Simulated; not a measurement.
Task: Coulomb parameter of the 5f shell of the americium ion Am3+ in the model configuration [Rn] 5f4.5 6d1.5, as a second difference U = [E(n + 0.25) + E(n - 0.25) - 2 E(n)] / (0.25)^2 with all orbitals relaxed. "Bare": the charge of the atom changes with n. "Screened": the 6d shell takes up the change at fixed total charge, which measures U(5f,5f) + U(6d,6d) - 2 U(5f,6d). Method: Dirac Kohn-Sham, PBE, spin-unpolarised, spherical densities, point nucleus; open shells are shared between the two j in proportion to 2j + 1; computed with a radial shooting solver on a logarithmic mesh with Libxc functionals. Estimate both.

Result: U(bare) = 14.846 eV, U(screened by 6d) = 2.715 eV.

Cost: 5 timed runs behind this needed 0.17 s of wall time each, on one thread (processor not recorded).
